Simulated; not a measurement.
Problem. Rg, 111 electrons, occupied as [Hg] 5f14 6p4 6d10 7s1 7p2 (a chosen configuration; the ground configuration is not known). All-electron calculation, scalar-relativistic Kohn-Sham, PBEsol, spin-polarised, spherical densities, finite nucleus; open shells are filled with parallel spins first (spin-orbit coupling, left out, can overturn this in heavy ions); Fermi nuclear charge, rms radius 6.05 fm (estimated from 0.836 A^(1/3) + 0.57 fm). Program: a radial shooting solver on a logarithmic mesh with Libxc functionals. Some entries of the table are withheld. Estimate them.

| orbital | occ. | eigenvalue (hartree) | <1/r> (bohr^-1) | <r> (bohr) |
|---|---|---|---|---|
| 1s up | 1 | -6888.177 | 182.6 | 0.009985 |
| 1s down | 1 | -6888.169 | 182.6 | 0.009985 |
| 2s up | 1 | -1396.080 | 43.14 | 0.04191 |
| 2s down | 1 | -1396.075 | 43.14 | 0.04191 |
| 2p up | 3 | -1056.280 | 30.99 | 0.04206 |
| 2p down | 3 | -1056.274 | 30.99 | 0.04206 |
| 3s up | 1 | -373.3059 | 15.41 | 0.1093 |
| 3s down | 1 | -373.3013 | 15.41 | 0.1093 |
| 3p up | 3 | -282.5284 | 12.12 | 0.1187 |
| 3p down | 3 | -282.5237 | 12.12 | 0.1187 |
| 3d up | 5 | -226.2463 | 10.92 | 0.1095 |
| 3d down | 5 | -226.2418 | 10.92 | 0.1095 |
| 4s up | 1 | -106.1474 | 6.739 | 0.2333 |
| 4s down | 1 | -106.1409 | 6.739 | 0.2333 |
| 4p up | 3 | -76.76225 | 5.501 | 0.2612 |
| 4p down | 3 | -76.75541 | 5.501 | 0.2612 |
| 4d up | 5 | -55.34785 | 4.923 | 0.2698 |
| 4d down | 5 | -55.34060 | 4.923 | 0.2698 |
| 4f up | 7 | -35.30502 | 4.565 | 0.2564 |
| 4f down | 7 | -35.29814 | 4.566 | 0.2564 |
| 5s up | 1 | -27.42492 | 3.189 | 0.4613 |
| 5s down | 1 | -27.41188 | 3.189 | 0.4613 |
| 5p up | 3 | -17.66630 | 2.614 | 0.5331 |
| 5p down | 3 | -17.65387 | 2.614 | 0.5329 |
| 5d up | 5 | -9.91008 | 2.228 | 0.6025 |
| 5d down | 5 | -9.89377 | 2.230 | 0.6020 |
| 6s up | 1 | -5.10098 | 1.444 | 0.9456 |
| 6s down | 1 | -5.04527 | 1.448 | 0.9443 |
| 5f up | 7 | (1) | 1.785 | 0.7267 |
| 5f down | 7 | (2) | 1.790 | 0.7244 |
| 6p up | 3 | -2.48936 | 1.117 | 1.178 |
| 6p down | 1 | -2.42592 | 1.117 | 1.178 |
| 6d up | 5 | -0.54685 | 0.7721 | (3) |
| 7s up | 1 | -0.51307 | 0.5439 | 2.345 |
| 6d down | 5 | -0.48746 | 0.7718 | (4) |
| 7s down | 0 | -0.45382 | 0.5480 | 2.334 |
| 7p up | 2 | -0.13142 | 0.3402 | 3.672 |

Solution. 
(1) 5f up eigenvalue (hartree): -2.80624
(2) 5f down eigenvalue (hartree): -2.77769
(3) 6d up <r> (bohr): 1.675
(4) 6d down <r> (bohr): 1.673

Run time: the run behind this needed 0.5 s of wall time on one thread (processor not recorded).
